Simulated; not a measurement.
Relaxed structures of C2H6BO (charge +1), singlet (PBE0-D4/def2-TZVP; forces vanish, vibrations not checked; lower isomers may exist, and structures with a doubtful reference or unclear bonds are left out; Å). Computed with an electronic-structure code (basis: def2-TZVPP); correlated methods freeze the cores.

Q: Rank them by CCSD(T) energy, lowest first, and give each one's height above the lowest. Links in brackets join atoms within 1.22 times the sum of their covalent radii (1.1 for two metals). (An estimate is asked for; the value comes from the calculation.)
A.
C₂H₆BO ([CH3][O]1[BH][CH2]1), total charge +1
```
10
angstrom
C -1.0343 1.5299 0.4810
O -0.0924 0.5913 -0.1509
B 1.2072 0.1178 -0.0453
C 0.1150 -0.9348 -0.0635
H -1.9495 1.4766 -0.1009
H -1.1808 1.2137 1.5118
H 2.2684 0.6091 0.0760
H -0.2617 -1.4046 -0.9657
H -0.2408 -1.3406 0.8819
H -0.5620 2.5071 0.4138
```
B.
C₂H₆BO ([CH2][CH][BH][OH2]), total charge +1
```
10
angstrom
C -1.0095 1.5243 0.3876
O 0.9903 -1.5457 -0.4097
B 0.6723 -0.2083 0.1137
C -0.7171 0.3018 -0.0913
H -1.9951 1.9659 0.2797
H -0.2661 2.1227 0.9053
H 1.6118 0.2795 0.6416
H -1.4982 -0.2577 -0.6025
H 1.8685 -1.9479 -0.3175
H 0.3464 -2.1037 -0.8760
```
C.
C₂H₆BO ([CH2][O][BH][CH3]), total charge +1
```
10
angstrom
C -1.1390 1.6897 0.3771
O -0.2401 0.8821 0.1982
B 0.8083 -0.0383 -0.0056
C 0.4639 -1.4910 -0.3317
H -1.5294 2.2483 -0.4774
H -1.5303 1.8345 1.3874
H 1.8651 0.4899 0.1125
H -0.5963 -1.7374 -0.3708
H 0.9645 -2.1351 0.4019
H 0.9332 -1.7427 -1.2916
```

A: By the calculation: B (0.000 eV), C (0.594 eV), A (1.587 eV). Heights count from the lowest.

No T1 diagnostic of these runs exceeds 0.018.

For scale, one of the runs: CCSD(T)/def2-TZVPP, 208 basis functions, launched by `dft run in.yaml --threads 2 --pin off --events-out ev --progress --plain --max-ram 4352MiB`. Hardware: 2 CPU threads of an Intel Xeon, shared host. Wall time 110 s; peak host memory 2.9 GiB.
